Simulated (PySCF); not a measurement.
PySCF input for Zn(SeH)(OSiH3) (H₄OSeSiZn), SMILES [SiH3][O][Zn][SeH], PBE/def2-TZVP. Geometry optimised at B3LYP-D3(BJ)/def2-SVP. The structure was generated by enumeration; whether it is a known compound was not checked. Other conformers were not sampled.

```python
import numpy as np
from pyscf import gto, scf, dft, lo
from pyscf.data import radii
from pyscf.prop.polarizability import rks as pol

mol = gto.M(
    atom='''
    Zn    0.06883181    0.09888215   -0.16881968
    Se   -1.02173201    0.99782532    1.62945764
    H    -2.28408567    0.35228805    1.21113544
    O     0.93866642   -0.50358124   -1.59567838
    Si    1.57722714   -1.87475070   -2.24303202
    H     0.51152208   -2.85133233   -2.63787807
    H     2.48569339   -2.57843059   -1.28008585
    H     2.37029248   -1.53989053   -3.46226564
    ''',
    basis='def2-TZVP',
    charge=0,
    spin=0,
    max_memory=1600,
    verbose=4,
)
mf = dft.RKS(mol, xc='pbe').density_fit(auxbasis='def2-universal-jkfit')
mf.grids.level = 3
mf.conv_tol = 1e-10
mf.max_cycle = 100
mf.kernel()
mf.analyze()

# [left out here: the lines that compute and print the populations, bond orders and multipoles]
```

Output:

```
[...]
MO #97  energy= 1.01356206340885   occ= 0
MO #98  energy= 1.01889017346467   occ= 0
MO #99  energy= 1.03171707288095   occ= 0
MO #100 energy= 1.04203712208      occ= 0
MO #101 energy= 1.06336190735695   occ= 0
MO #102 energy= 1.07671059916094   occ= 0
MO #103 energy= 1.11493211062586   occ= 0
MO #104 energy= 1.11572474163188   occ= 0
MO #105 energy= 1.12165948816745   occ= 0
MO #106 energy= 1.13895302717913   occ= 0
MO #107 energy= 1.14971940764598   occ= 0
MO #108 energy= 1.17479956659216   occ= 0
MO #109 energy= 1.23631401976249   occ= 0
MO #110 energy= 1.25027263360916   occ= 0
MO #111 energy= 1.26048039335952   occ= 0
MO #112 energy= 1.26945541510451   occ= 0
MO #113 energy= 1.30710714301601   occ= 0
MO #114 energy= 1.31005319424092   occ= 0
MO #115 energy= 1.32431608606798   occ= 0
MO #116 energy= 1.32955489316115   occ= 0
MO #117 energy= 1.36878560958415   occ= 0
MO #118 energy= 1.37679405740886   occ= 0
MO #119 energy= 1.39960474619618   occ= 0
MO #120 energy= 1.42161455348572   occ= 0
MO #121 energy= 1.49493454622795   occ= 0
MO #122 energy= 1.52034757467018   occ= 0
MO #123 energy= 1.5687869209754    occ= 0
MO #124 energy= 1.63118797311233   occ= 0
MO #125 energy= 1.68013016799068   occ= 0
MO #126 energy= 1.73843469295714   occ= 0
MO #127 energy= 1.8154589208082    occ= 0
MO #128 energy= 1.81900340669998   occ= 0
MO #129 energy= 1.83137632130331   occ= 0
MO #130 energy= 1.85697066836112   occ= 0
MO #131 energy= 1.88396888299418   occ= 0
MO #132 energy= 1.89169360132703   occ= 0
MO #133 energy= 1.94038991265816   occ= 0
MO #134 energy= 1.96527004489768   occ= 0
MO #135 energy= 2.04185601867116   occ= 0
MO #136 energy= 2.05481966991224   occ= 0
MO #137 energy= 2.10531271454016   occ= 0
MO #138 energy= 2.21414022065609   occ= 0
MO #139 energy= 2.22051142566593   occ= 0
MO #140 energy= 2.25576353348209   occ= 0
MO #141 energy= 2.28974597023222   occ= 0
MO #142 energy= 2.2953914266362    occ= 0
MO #143 energy= 2.29759499767191   occ= 0
MO #144 energy= 2.52268742576756   occ= 0
MO #145 energy= 2.59957331693654   occ= 0
MO #146 energy= 2.69619252854622   occ= 0
MO #147 energy= 2.71214610306353   occ= 0
MO #148 energy= 2.73206747572049   occ= 0
MO #149 energy= 2.74205947220447   occ= 0
MO #150 energy= 2.79691212567574   occ= 0
MO #151 energy= 3.18008522014664   occ= 0
MO #152 energy= 3.34343812281238   occ= 0
MO #153 energy= 3.34831343322377   occ= 0
MO #154 energy= 3.42425770002462   occ= 0
MO #155 energy= 3.43573728056658   occ= 0
MO #156 energy= 3.44812902844691   occ= 0
MO #157 energy= 3.63314648492223   occ= 0
MO #158 energy= 4.10353378582293   occ= 0
MO #159 energy= 4.60284918722516   occ= 0
MO #160 energy= 4.60833998473761   occ= 0
MO #161 energy= 4.71253788739435   occ= 0
MO #162 energy= 4.72498802516984   occ= 0
MO #163 energy= 5.02665274258431   occ= 0
MO #164 energy= 5.03146080803048   occ= 0
MO #165 energy= 5.07570421650875   occ= 0
MO #166 energy= 5.07838018777306   occ= 0
MO #167 energy= 5.15099482649248   occ= 0
MO #168 energy= 5.1693059623239    occ= 0
MO #169 energy= 5.2513813416024    occ= 0
MO #170 energy= 5.30660023944707   occ= 0
MO #171 energy= 6.03049893785021   occ= 0
MO #172 energy= 6.05257115724565   occ= 0
MO #173 energy= 6.18309904999766   occ= 0
MO #174 energy= 6.20728034697978   occ= 0
MO #175 energy= 6.29081563976338   occ= 0
MO #176 energy= 6.31202909182467   occ= 0
MO #177 energy= 6.32559103853322   occ= 0
MO #178 energy= 6.32676460521818   occ= 0
MO #179 energy= 6.32696377061296   occ= 0
MO #180 energy= 6.33761752616568   occ= 0
MO #181 energy= 6.34478036331976   occ= 0
MO #182 energy= 6.42171909014577   occ= 0
MO #183 energy= 6.45559975066931   occ= 0
MO #184 energy= 6.49690404730126   occ= 0
MO #185 energy= 6.6806981775778    occ= 0
MO #186 energy= 6.93995284562575   occ= 0
MO #187 energy= 10.9494308864481   occ= 0
MO #188 energy= 43.0653747015725   occ= 0
 ** Mulliken pop on meta-lowdin orthogonal AOs  **
 ** Mulliken pop  **
pop of  0 Zn 1s           1.99998
pop of  0 Zn 2s           1.99970
pop of  0 Zn 3s           1.99924
pop of  0 Zn 4s           0.79518
pop of  0 Zn 5s           0.01074
pop of  0 Zn 6s           0.00102
pop of  0 Zn 2px          1.99996
pop of  0 Zn 2py          1.99996
pop of  0 Zn 2pz          1.99996
pop of  0 Zn 3px          1.99995
pop of  0 Zn 3py          1.99996
pop of  0 Zn 3pz          1.99995
pop of  0 Zn 4px          0.02693
pop of  0 Zn 4py          0.03411
pop of  0 Zn 4pz          0.02372
pop of  0 Zn 5px          0.00522
pop of  0 Zn 5py          0.00582
pop of  0 Zn 5pz          0.00843
pop of  0 Zn 6px          0.00051
pop of  0 Zn 6py          0.00059
pop of  0 Zn 6pz          0.00039
pop of  0 Zn 3dxy         1.99125
pop of  0 Zn 3dyz         1.98094
pop of  0 Zn 3dz^2        1.98429
pop of  0 Zn 3dxz         1.96883
pop of  0 Zn 3dx2-y2      1.99623
pop of  0 Zn 4dxy         0.00095
pop of  0 Zn 4dyz         0.00130
pop of  0 Zn 4dz^2        0.00190
pop of  0 Zn 4dxz         0.00112
pop of  0 Zn 4dx2-y2      0.00095
pop of  0 Zn 5dxy         0.00185
pop of  0 Zn 5dyz         0.00175
pop of  0 Zn 5dz^2        0.00194
pop of  0 Zn 5dxz         0.00159
pop of  0 Zn 5dx2-y2      0.00190
pop of  0 Zn 6dxy         0.00037
pop of  0 Zn 6dyz         0.00074
pop of  0 Zn 6dz^2        0.00062
pop of  0 Zn 6dxz         0.00066
pop of  0 Zn 6dx2-y2      0.00040
pop of  0 Zn 4f-3         0.00000
pop of  0 Zn 4f-2         0.00000
pop of  0 Zn 4f-1         0.00000
pop of  0 Zn 4f+0         0.00000
pop of  0 Zn 4f+1         0.00001
pop of  0 Zn 4f+2         0.00000
pop of  0 Zn 4f+3         0.00000
pop of  1 Se 1s           1.99997
pop of  1 Se 2s           1.99959
pop of  1 Se 3s           1.99861
pop of  1 Se 4s           1.83586
pop of  1 Se 5s           0.00424
pop of  1 Se 6s           0.00162
pop of  1 Se 2px          1.99998
pop of  1 Se 2py          1.99998
pop of  1 Se 2pz          1.99998
pop of  1 Se 3px          1.99974
pop of  1 Se 3py          1.99978
pop of  1 Se 3pz          1.99977
pop of  1 Se 4px          1.23049
pop of  1 Se 4py          1.76610
pop of  1 Se 4pz          1.65725
pop of  1 Se 5px          0.00752
pop of  1 Se 5py          0.00278
pop of  1 Se 5pz          0.00156
pop of  1 Se 6px          0.00050
pop of  1 Se 6py          0.00047
pop of  1 Se 6pz          0.00098
pop of  1 Se 3dxy         1.99975
pop of  1 Se 3dyz         1.99980
pop of  1 Se 3dz^2        1.99977
pop of  1 Se 3dxz         1.99975
pop of  1 Se 3dx2-y2      1.99976
pop of  1 Se 4dxy         0.00492
pop of  1 Se 4dyz         0.00908
pop of  1 Se 4dz^2        0.00891
pop of  1 Se 4dxz         0.00724
pop of  1 Se 4dx2-y2      0.00298
pop of  1 Se 5dxy         0.00053
pop of  1 Se 5dyz         0.00144
pop of  1 Se 5dz^2        0.00218
pop of  1 Se 5dxz         0.00074
pop of  1 Se 5dx2-y2      0.00077
pop of  1 Se 6dxy         0.00005
pop of  1 Se 6dyz         0.00007
pop of  1 Se 6dz^2        0.00010
pop of  1 Se 6dxz         0.00003
pop of  1 Se 6dx2-y2      0.00005
pop of  1 Se 4f-3         0.00046
pop of  1 Se 4f-2         0.00052
pop of  1 Se 4f-1         0.00058
pop of  1 Se 4f+0         0.00036
pop of  1 Se 4f+1         0.00048
pop of  1 Se 4f+2         0.00042
pop of  1 Se 4f+3         0.00012
pop of  2 H 1s            0.90482
pop of  2 H 2s            0.00619
pop of  2 H 3s            0.00081
pop of  2 H 2px           0.00248
pop of  2 H 2py           0.00127
pop of  2 H 2pz           0.00084
pop of  3 O 1s            1.99993
pop of  3 O 2s            1.72713
pop of  3 O 3s            0.00469
pop of  3 O 4s            0.00090
pop of  3 O 5s            0.00007
pop of  3 O 2px           1.79507
pop of  3 O 2py           1.72348
pop of  3 O 2pz           1.73480
pop of  3 O 3px           0.00982
pop of  3 O 3py           0.00753
pop of  3 O 3pz           0.00852
pop of  3 O 4px           0.00041
pop of  3 O 4py           0.00085
pop of  3 O 4pz           0.00076
pop of  3 O 3dxy          0.00164
pop of  3 O 3dyz          0.00179
pop of  3 O 3dz^2         0.00120
pop of  3 O 3dxz          0.00095
pop of  3 O 3dx2-y2       0.00151
pop of  3 O 4dxy          0.00023
pop of  3 O 4dyz          0.00026
pop of  3 O 4dz^2         0.00021
pop of  3 O 4dxz          0.00016
pop of  3 O 4dx2-y2       0.00022
pop of  3 O 4f-3          0.00012
pop of  3 O 4f-2          0.00025
pop of  3 O 4f-1          0.00016
pop of  3 O 4f+0          0.00011
pop of  3 O 4f+1          0.00012
pop of  3 O 4f+2          0.00018
pop of  3 O 4f+3          0.00016
pop of  4 Si 1s           1.99998
pop of  4 Si 2s           1.99956
pop of  4 Si 3s           1.04161
pop of  4 Si 4s           0.00546
pop of  4 Si 5s           0.00037
pop of  4 Si 2px          1.99979
pop of  4 Si 2py          1.99979
pop of  4 Si 2pz          1.99979
pop of  4 Si 3px          0.79542
pop of  4 Si 3py          0.58486
pop of  4 Si 3pz          0.79820
pop of  4 Si 4px          0.00938
pop of  4 Si 4py          0.01146
pop of  4 Si 4pz          0.00888
pop of  4 Si 5px          0.00073
pop of  4 Si 5py          0.00151
pop of  4 Si 5pz          0.00083
pop of  4 Si 6px          0.00010
pop of  4 Si 6py          0.00017
pop of  4 Si 6pz          0.00010
pop of  4 Si 3dxy         0.01159
pop of  4 Si 3dyz         0.00914
pop of  4 Si 3dz^2        0.00878
pop of  4 Si 3dxz         0.00939
pop of  4 Si 3dx2-y2      0.00854
pop of  4 Si 4dxy         0.00259
pop of  4 Si 4dyz         0.00159
pop of  4 Si 4dz^2        0.00099
pop of  4 Si 4dxz         0.00205
pop of  4 Si 4dx2-y2      0.00080
pop of  4 Si 4f-3         0.00027
pop of  4 Si 4f-2         0.00106
pop of  4 Si 4f-1         0.00009
pop of  4 Si 4f+0         0.00015
pop of  4 Si 4f+1         0.00061
pop of  4 Si 4f+2         0.00026
pop of  4 Si 4f+3         0.00031
pop of  5 H 1s            1.11053
pop of  5 H 2s            0.00298
pop of  5 H 3s            0.00137
pop of  5 H 2px           0.00231
pop of  5 H 2py           0.00147
pop of  5 H 2pz           0.00029
pop of  6 H 1s            1.11153
pop of  6 H 2s            0.00292
pop of  6 H 3s            0.00138
pop of  6 H 2px           0.00139
pop of  6 H 2py           0.00076
pop of  6 H 2pz           0.00189
pop of  7 H 1s            1.09823
pop of  7 H 2s            0.00343
pop of  7 H 3s            0.00107
pop of  7 H 2px           0.00106
pop of  7 H 2py           0.00049
pop of  7 H 2pz           0.00254
 [note: PySCF takes these on meta-Lowdin orbitals]
 ** Mulliken atomic charges  **
charge of    0Zn =      1.14908
charge of    1Se =     -0.54763
charge of    2H =      0.08360
charge of    3O =     -1.02322
charge of    4Si =      0.68379
charge of    5H =     -0.11894
charge of    6H =     -0.11986
charge of    7H =     -0.10682
Dipole moment(X, Y, Z, Debye): -0.95359,  0.20658,  0.77922
Mulliken charges [ 0.3587 -0.226   0.1298 -0.3945  0.2807 -0.0532 -0.0542 -0.0412] spin [0. 0. 0. 0. 0. 0. 0. 0.]
lowdin charges [ 0.1267  0.054   0.0753 -0.2008  0.0861 -0.0482 -0.0476 -0.0455] spin [0. 0. 0. 0. 0. 0. 0. 0.]
meta_lowdin charges [ 1.1491 -0.5476  0.0836 -1.0232  0.6838 -0.1189 -0.1199 -0.1068] spin [0. 0. 0. 0. 0. 0. 0. 0.]
IAO charges [ 1.2688 -0.5927  0.0703 -1.1054  0.8161 -0.1573 -0.1575 -0.1422] spin [0. 0. 0. 0. 0. 0. 0. 0.]
bond order Zn1-Se2: Mayer 1.199, Wiberg (Lowdin) 1.709
bond order Zn1-H3: Mayer 0.018, Wiberg (Lowdin) 0.105
bond order Se2-H3: Mayer 0.945, Wiberg (Lowdin) 0.989
bond order Zn1-O4: Mayer 0.929, Wiberg (Lowdin) 1.205
bond order Zn1-Si5: Mayer 0.062, Wiberg (Lowdin) 0.186
bond order O4-Si5: Mayer 1.226, Wiberg (Lowdin) 1.760
bond order Si5-H6: Mayer 0.928, Wiberg (Lowdin) 0.961
bond order Si5-H7: Mayer 0.927, Wiberg (Lowdin) 0.959
bond order Si5-H8: Mayer 0.934, Wiberg (Lowdin) 0.965
dipole / D [-0.9536  0.2066  0.7792] traceless quadrupole (Buckingham) / D A [[ 5.2464  3.5914  3.6413]
 [ 3.5914 -0.4352 -2.2857]
 [ 3.6413 -2.2857 -4.8112]]
ESP charges [ 0.5825 -0.2991  0.098  -0.4152  0.18   -0.0638 -0.0558 -0.0265]
Isotropic polarizability 84.4393164336
Polarizability anisotropy 15.9707664353
 [note: both in bohr^3. This anisotropy is taken from the diagonal elements only and depends on the axes; the off-diagonal elements are large here (xy -11.94, xz -18.94, yz 17.16), so the true, rotation-invariant anisotropy is much larger]
```

Self-consistency was reached.

Cost: around 2.2 core-minutes (rough).
